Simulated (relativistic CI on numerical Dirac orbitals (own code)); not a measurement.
# Lr⁺: q coefficients and field-shift factors

Method of calculation: Dirac-Coulomb-Breit CI, separate exchange-only KLI orbitals for each configuration, valence Slater integrals scaled by 0.85, P86 correlation energy added to each configuration, derivatives by finite differences, QED left out (own radial code, finite nucleus).

Configurations in the expansion (outside the closed core [Rn] 5f14): 7s2, 7s 6d, 6d2, 7s 7p, 7p2, 7s 7d, 6d 7p, 7s 8s. Levels of other configurations are missing.

With x = (α/α₀)² − 1 an excitation energy changes as ω = ω₀ + qx; K = 2q/ω₀ is the relative enhancement. Terms are leading LS components, so labels can repeat. The field-shift factor is F = δν/δ⟨r²⟩ for the transition from the lowest level.

Lowest level 7s2 1S_0.

| Level | ω₀ (cm⁻¹) | q (cm⁻¹) | F (GHz/fm²) |
| --- | --- | --- | --- |
| 7s 6d 3D_1 | 20374.9 | 45910 | -231 |
| 7s 6d 3D_2 | 21201.5 | 46190 | -230 |
| 7s 6d 3D_3 | 23375.2 | 45770 | -218 |
| 7s 7p 3P°_0 | 26727.5 | 15680 | -185 |
| 7s 6d 1D_2 | 28009.6 | 52040 | -256 |
| 7s 7p 3P°_1 | 29437.6 | 19650 | -195 |
| 7s 7p 3P°_2 | 39187.2 | 35850 | -210 |
| 7s 7p 1P°_1 | 45499.6 | 37760 | -225 |
| 6d2 3F_2 | 45530.3 | 91770 | -464 |
| 6d2 3F_3 | 47283.8 | 91840 | -458 |
| 6d2 3F_4 | 49392.7 | 92210 | -452 |
| 6d2 3P_0 | 50320.5 | 82690 | -448 |
| 6d 7p 3F°_2 | 51099.6 | 64250 | -424 |
| 6d2 3P_2 | 52161.7 | 88340 | -452 |
| 6d2 3P_1 | 52192.2 | 89300 | -454 |
| 6d2 1D_2 | 55625.8 | 89840 | -443 |
| 6d2 1G_4 | 55819.8 | 91490 | -453 |
| 6d 7p 3F°_3 | 57773.8 | 70930 | -424 |
| 6d 7p 1D°_2 | 58575.2 | 69360 | -417 |
| 6d 7p 3D°_1 | 59503.2 | 72740 | -421 |
| 6d2 1S_0 | 60984.1 | 70030 | -378 |
| 6d 7p 3D°_2 | 62615.2 | 82290 | -445 |
| 7s 8s 3S_1 | 65107.3 | 21170 | -115 |

Correlation outside the listed configurations is missing or only estimated: errors of thousands of cm⁻¹ between configurations and terms are usual at this charge. Rates and lifetimes follow the computed energies and can be off by large factors. The fine structure of a lone outer electron comes out too small, for d and f at times inverted, and misplaced configurations move strength between like terms.

(1) Which transition from the lowest level has the largest |K|?

Answers

(1) 7s 6d 3D_1 at 20374.9 cm⁻¹, K = 4.51.
